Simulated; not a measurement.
The uranium ion U3+, configuration [Rn] 5f3 (the NIST ground configuration). Method: Dirac Kohn-Sham, BLYP, spin-unpolarised, spherical densities, point nucleus; open shells are shared between the two j in proportion to 2j + 1; computed with a radial shooting solver on a logarithmic mesh with Libxc functionals. Some entries of the table are withheld. Estimate them.

orbital     occ.  eigenvalue (hartree)  <r> (bohr)
1s1/2          2             -4258.050     0.01364
2s1/2          2             -795.8703     0.05648
2p1/2          2             -767.2708     0.04575
2p3/2          4             -626.4915     0.05599
3s1/2          2             -201.4906      0.1471
3p1/2          2             -188.5365         (1)
3p3/2          4             -156.0984         (2)
3d3/2          4             -135.6664      0.1351
3d5/2          6             -129.0893      0.1405
4s1/2          2             -51.93728      0.3199
4p1/2          2             -46.11035         (3)
4p3/2          4             -37.65321         (4)
4d3/2          4             -28.39723      0.3517
4d5/2          6             -26.84313      0.3626
4f5/2          6             -14.67971         (5)
4f7/2          8             -14.27493         (6)
5s1/2          2                   (7)      0.6675
5p1/2          2              -9.91310      0.6948
5p3/2          4              -7.91133      0.7741
5d3/2          4              -4.61598      0.8683
5d5/2          6              -4.31963      0.8965
6s1/2          2              -2.57117       1.468
6p1/2          2              -1.91484       1.633
6p3/2          4              -1.57803       1.851
5f5/2    1.28571              -0.94862       1.404
5f7/2    1.71429              -0.91655       1.440
6d3/2          0              -0.83343       2.534
7s1/2          0              -0.80974       3.298
6d5/2          0              -0.80415       2.620
7p1/2          0              -0.64439       3.759
7p3/2          0              -0.57860       4.117

Answer. 
(1) 3p1/2 <r> (bohr): 0.1382
(2) 3p3/2 <r> (bohr): 0.1566
(3) 4p1/2 <r> (bohr): 0.3183
(4) 4p3/2 <r> (bohr): 0.3549
(5) 4f5/2 <r> (bohr): 0.3521
(6) 4f7/2 <r> (bohr): 0.3575
(7) 5s1/2 eigenvalue (hartree): -12.17148

The calculation behind this took 0.29 s of wall time on one thread (processor not recorded).
